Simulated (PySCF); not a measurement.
HLiO, triplet, at a GFN2-xTB geometry (such geometries of metal compounds can be far from the true shape) (a higher spin typed on purpose: for a closed-shell molecule this is an excited state).

PySCF was given this input:
```python
from pyscf import gto, scf, dft

mol = gto.Mole()
mol.atom = '''
    Li   -1.03425496   -0.89063491   -0.88776834
    O     0.27603776    0.23786229    0.23944203
    H     0.89446277    0.76900642    0.74776881
'''
mol.basis = 'cc-pvtz'
mol.spin = 2
mol.verbose = 4
mol.build()

mf = dft.UKS(mol)
mf.xc = 'b3lyp'
mf.kernel()
```

Problem. What Mulliken (on the basis functions themselves) charges in atom order does B3LYP/cc-pVTZ (PySCF) give?

Solution. Li1 -0.11, O2 -0.09, H3 0.20

Problem. What is the computed nuclear repulsion energy (B3LYP/cc-pVTZ)?

Solution. 11.0840 Eh

Problem. What is the computed dipole moment (B3LYP/cc-pVTZ)?

Solution. 3.93 D

Problem. What <S^2> does B3LYP/cc-pVTZ give?

Solution. 2.002

Problem. What is the computed HOMO energy (B3LYP/cc-pVTZ)?

Solution. -2.97 eV

These values belong to the state on which the SCF converged, which isn't shown to be the lowest.
